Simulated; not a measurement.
Spin states of Si(Me)4, started from a rough parent molecule geometry. Each multiplicity (1, 3) was relaxed separately from this start (or a copy with other small noise):

```xyz
17

C     -0.3950    -1.2269    -1.4177
Si    -0.0269    -0.0006    -0.0253
C     -0.0212     1.7748    -0.6581
C     -1.3195    -0.1366     1.3500
C      1.7023    -0.4162     0.7063
H     -1.3808    -0.9994    -1.8194
H     -0.4424    -2.2324    -1.0536
H      0.3166    -1.1529    -2.2150
H      0.2373     2.4780     0.0724
H     -0.9489     2.0456    -1.0921
H      0.7422     1.9084    -1.4315
H     -2.2644     0.1386     0.9898
H     -1.3516    -1.1679     1.8021
H     -1.1332     0.5131     2.1924
H      1.7457    -1.4323     1.1425
H      2.5480    -0.3478    -0.0644
H      1.9918     0.2546     1.5216
```

Charge 0. Energies are electronic, without zero-point terms. Runs at multiplicity 5 are not shown (unconverged, doubtful or too high), so this orders the listed states alone. The multiplicity alone is fixed; the spatial state is the one that the search reached.

Results with PBE0/def2-TZVP (unrestricted):

| state | ΔE (kcal/mol) | <S²> | point group | bonding | Hessian |
|---|---|---|---|---|---|
| singlet | 0.0 | 0.00 | Td | same bonds, tetrahedral | minimum |
| triplet | 90.5 | 2.01 | C1 | separated C3H9Si + CH3 (closest contact Si···H 3.3 Å), C[Si](C)C.[CH3] | not converged to a minimum (a soft mode at 21i cm⁻¹ is left) |

- singlet: distances Si2–C1 1.878 Å, Si2–C3 1.878 Å, Si2–C4 1.878 Å, Si2–C5 1.878 Å; angles at Si2 109, 109, 109, 109, 110, 110°.
- triplet: distances Si2–C1 1.879 Å, Si2–C3 1.880 Å, Si2–C4 1.880 Å; angles at Si2 111, 111, 111°.

triplet: Which piece holds the spin is not read from the run.
triplet: Distances between the pieces and their soft modes are only loosely converged.
